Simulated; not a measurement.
Mulliken charges of `[CH2][Si](O)(O)F` radical from ωB97M-V/def2-TZVPP (PBE0-D4/def2-TZVP geometry).

```json
{"atom": "C1", "x (Å)": "-0.335", "y (Å)": "0.778", "z (Å)": "-1.259", "charge (e)": "-0.407"}
{"atom": "Si2", "x (Å)": "0.227", "y (Å)": "-0.013", "z (Å)": "0.284", "charge (e)": "0.825"}
{"atom": "O3", "x (Å)": "1.409", "y (Å)": "-1.071", "z (Å)": "-0.059", "charge (e)": "-0.381"}
{"atom": "O4", "x (Å)": "-0.921", "y (Å)": "-0.843", "z (Å)": "1.102", "charge (e)": "-0.377"}
{"atom": "F5", "x (Å)": "0.745", "y (Å)": "1.152", "z (Å)": "1.245", "charge (e)": "-0.313"}
{"atom": "H6", "x (Å)": "-0.458", "y (Å)": "1.852", "z (Å)": "-1.353", "charge (e)": "0.144"}
{"atom": "H7", "x (Å)": "-0.581", "y (Å)": "0.204", "z (Å)": "-2.145", "charge (e)": "0.141"}
{"atom": "H8", "x (Å)": "1.584", "y (Å)": "-1.761", "z (Å)": "0.583", "charge (e)": "0.187"}
{"atom": "H9", "x (Å)": "-1.581", "y (Å)": "-0.345", "z (Å)": "1.585", "charge (e)": "0.180"}
```

By hand: the dipole of these point charges (1 e Å = 4.8032 D).

Σ q r = (-0.235, -0.058, -0.139) e Å, of length 0.279 e Å = 1.34 D.

How does the dipole of the full density compare? (Best estimate.)

Computed: (-0.293, -0.039, 0.038) e Å, 1.43 D; the point charges give 0.94 times that, at 38° from its direction.

Point charges leave out the atoms' own dipoles, such as those of lone pairs, and Mulliken's split depends on the basis, so the two needn't agree.

Wall-clock times of runs on this molecule (9 atoms): PBE0-D4/def2-TZVPP single point, 3.4 s; B97M-V/def2-TZVPP single point, 9.5 s; wB97M-V/def2-TZVPP single point, 11 s; PBE0-D4/def2-TZVP relaxation, 44 s; PBE0-D4/def2-TZVP vibrational analysis, 1.8 min. They ran on 4 threads of Arm Neoverse V2. The hosts were shared with other jobs. The program was a development build.
